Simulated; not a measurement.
A series at Si: from `FC(F)(F)O[SiH](OC(F)(F)F)OC(F)(F)F`, ligands are replaced one by one, each step taking up H₂ and setting free `OC(F)(F)F`; n counts the steps. PBE0-D4/def2-TZVP geometries. Each molecule was computed in one conformer, which needn't be the lowest.

```tsv
n	molecule	HOMO energy, ωB97M-V/def2-TZVPP (eV)
0	`FC(F)(F)O[SiH](OC(F)(F)F)OC(F)(F)F`	-13.23
1	`FC(F)(F)O[SiH2]OC(F)(F)F`	?
2	`FC(F)(F)O[SiH3]`	-12.06
3	SiH₄	-12.14
```

Task: By hand: fit a straight line y = ȳ + b (n − n̄) to the 3 given rows and predict n = 1.

Result: n̄ = 1.667, ȳ = -12.477; Σ(n − n̄)(y − ȳ) = 1.843, Σ(n − n̄)² = 4.667, so b = 0.395 eV a step. Prediction: -12.477 + (0.395) × (-0.667) = -12.74 eV.

Task: By hand: compare with the computed value, -12.58 eV, and give the steps along the whole series.

Result: The line misses by 0.16 eV (computed minus predicted). Steps: 0.65, 0.52, -0.08 eV.

The steps change sign along the series, so a line is a poor guide. The highest orbital can change its character along such a series. The miss is 13.7 % of the series' range.

Wall-clock times of runs on species here: PBE0-D4/def2-TZVP vibrational analysis (3 runs), 9 s to 2.3 min each. They ran on 2 to 4 threads of AMD EPYC 7R13 or Arm Neoverse V1 (where recorded), plus one NVIDIA H100 GPU for one of the runs. Some shared hosts and GPUs; development build.
